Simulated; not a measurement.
The numbers below are computed, except where a source is named.
Mean orbital radii <r> (bohr) of neutral bohrium, [Rn] 5f14 6d5 7s2, at several levels of relativity; Dirac values are averaged over j with weights 2j + 1. Spin-unpolarised spherical Kohn-Sham, PBE, point nucleus unless stated (finite: rms radius 5.9733 fm), a radial shooting solver on a logarithmic mesh with Libxc functionals. A level marked "c x" has the speed of light scaled by that factor and shares open shells by 2j + 1; other Dirac levels either fill j = l - 1/2 first or share by 2j + 1.

shell  non-rel.  scalar-rel.  Dirac, 2j+1 shares  Dirac, c x 1.5  change of magnitude, last against first (%)
4s       0.3005       0.2482              0.2480          0.2797                                        -6.93
4p       0.2978       0.2758              0.2721          0.2871                                        -3.58
4d       0.2895       0.2847              0.2849          0.2871                                        -0.80
4f       0.2686       0.2720              0.2726          0.2700                                        +0.52
5s       0.5955       0.4952              0.4960          0.5557                                        -6.68
5p       0.6121       0.5697              0.5640          0.5919                                        -3.31
5d       0.6540       0.6491              0.6507          0.6516                                        -0.37
6s        1.301        1.049               1.052           1.202                                        -7.62
5f       0.7878       0.8305              0.8347          0.8050                                        +2.19
6p        1.435        1.331               1.319           1.386                                        -3.40
6d        2.043        2.215               2.228           2.107                                        +3.14
7s        3.732        2.872               2.875           3.397                                        -8.96

Timing: 4 timed runs behind this took 0.16 to 0.27 s of wall time each, on one thread (processor not recorded).
